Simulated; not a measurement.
Harmonic frequencies (cm⁻¹) at PBE0-D4/def2-TZVP from the program: 57, 109, 140, 247, 367, 404, 432, 462, 481, 628, 652, 689, 740, 799, 840, 855, 920, 988, 1091, 1160, 1355, 1430, 1676, 2222, 2235, 2405, 2416, 3136, 3253, 3800.

Each molecule was computed in one conformer, which needn't be the lowest.

Which molecule is it?
A. `[SiH3]C=C=C[SiH3]`
B. `C=C(O)[SiH2]P`
C. `[GeH3]/[CH]=[N]/[InH2]`
D. `CBCN`

B.

Wall times of runs on species here: PBE0-D4/def2-TZVP vibrational analysis (4 runs), 63 s to 3.8 min each. They ran on 2 to 4 threads of AMD EPYC 9R45 or Arm Neoverse V1 (where recorded). Some shared hosts; development build.
